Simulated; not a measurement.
Final energies of Na(OH) in kcal/mol relative to the state "singlet", each level at its own relaxed geometry (unnamed code in def2-TZVP; correlated levels with the program's default frozen cores; open shells unrestricted; singlets unrestricted at r2SCANh, unrestricted at CAM-B3LYP, restricted at MP2, restricted at CCSD(T)). Multiplicity 5 is not shown (unconverged, doubtful, dissociated or too high). An optimiser finds the nearest stationary point, so a lower structure may exist.

The multiplicity alone is fixed; the levels may sit in different spatial states of the open shells.

CCSD(T) started from a stationary point reached with r2SCANh/def2-TZVP; MP2 started from a stationary point reached with r2SCANh/def2-TZVP, and so inherits that basin.

The structure taken as zero, at frozen-core CCSD(T)/def2-TZVP:

```xyz
3

Na    -1.0781    -0.7860    -0.8891
O      0.2183     0.1583     0.1798
H      0.8598     0.6276     0.7092
```
Charge 0, spin multiplicity 1.

```json
[
 {"state": "triplet", "ends at CCSD(T) as": "bonds of the start (Cs)", "r2SCANh": "69.5", "CAM-B3LYP": "72.3", "MP2": "78.2", "CCSD(T)": "71.2"},
 {"state": "singlet", "ends at CCSD(T) as": "bonds of the start (C∞v)", "r2SCANh": "0.0", "CAM-B3LYP": "0.0", "MP2": "0.0", "CCSD(T)": "0.0"}
]
```

Frozen core orbitals: 2, fewer than the noble-gas cores hold.
